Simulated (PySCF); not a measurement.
# C$_{10}$H$_{11}$N: full NMR table

- Formula: C10H11N
- SMILES: C#C/C(C)=C/Cn1cccc1
- Point group of the computed structure: C1
- Degrees of unsaturation: 6
- Carbon signals: 8
- Proton signals: 6

Numbering as in the mapped SMILES `[CH:1]#[C:2]/[C:3]([CH3:4])=[CH:5]/[CH2:6][n:7]1[cH:8][cH:9][cH:10][cH:11]1`; H(Xn) means a hydrogen on atom n.

- geometry: GFN2-xTB
- shielding tensors at PBE0/pcSseg-1 (GIAO)
- code: PySCF
- isolated molecule, averaged over atoms made equivalent by symmetry, fast rotation or ring inversion, non-relativistic Hamiltonian, single conformer

Shifts are taken against calculated references (same method and geometry level): TMS for 1H (σref 31.72), 13C (σref 186.93); 15N (σref 267.73) vs NH3.

| carbon | δC, type | δH (multiplicity) | HMBC from (2–3 bonds) | span of the C tensor (ppm) |
| --- | --- | --- | --- | --- |
| C1 | 85.0, CH | 2.58 (s) | – | 163 |
| C2 | 90.5, C | – | H(C5), H(C1), H(C4) | 314 |
| C3 | 123.1, C | – | H(C5), H(C6), H(C1), H(C4) | 201 |
| C4 | 20.3, CH3 | 1.92 (s) | H(C5) | 30 |
| C5 | 150.4, CH | 6.22 (t) | H(C6), H(C4) | 205 |
| C6 | 52.3, CH2 | 4.58 (d) | H(C8)/H(C11), H(C5) | 41 |
| C8/C11 | 123.3, CH | 6.58 (m) | H(C8)/H(C11), H(C9)/H(C10), H(C6) | 141 |
| C9/C10 | 115.5, CH | 6.47 (m) | H(C8)/H(C11), H(C9)/H(C10) | 171 |

Other nuclei:
```tsv
atoms	nucleus	environment	δ (ppm)	σ (ppm)
N7	15N	pyrrole-type ring nitrogen	184.5	83.3
```

- Carbon types of the structure: 2 × C, 6 × CH, 1 × CH2, 1 × CH3, which accounts for all hydrogens.
- δC 150.4: alkene CH; as expected for a trigonal carbon in a double bond.
- δC 123.1: fully substituted alkene carbon; an sp2 carbon of a C=C bond.
- δC 115.5: aromatic CH.
- δC 90.5: alkyne carbon; sp carbons lie upfield of alkene carbons because the cylindrical π system leaves one tensor component strongly shielded.
- δC 85.0: terminal alkyne carbon; sp carbons lie upfield of alkene carbons because the cylindrical π system leaves one tensor component strongly shielded.

Shifts are as computed. Against solution values, carbons near 30 ppm lie about +3 ppm off and those near 130 ppm about +5 ppm. Of 1211 compounds with measured shifts, 218 miss one by over three times the rms of a fit or turn the order of signals round; such compounds aren't used in these exercises. Experimental scales use liquid or dissolved standards, which lie at an offset from isolated NH3 (liquid NH3: subtract about 20 ppm). Unscaled 15N shifts of sp2 nitrogen come out 20 to 40 ppm too high even then. No couplings were computed; multiplicities are counted from neighbouring protons, with m where these are inequivalent, close in shift, in a saturated or five-membered ring or joined by F or P, and br s for small geminal =CH2 splittings.

The PBE0/pcSseg-1 NMR shielding run behind this (22 atoms in its input) took 65 s of wall time on one thread of Arm Neoverse V2, with a peak memory of 1.1 GiB. The host was shared with other jobs, which can slow a run.
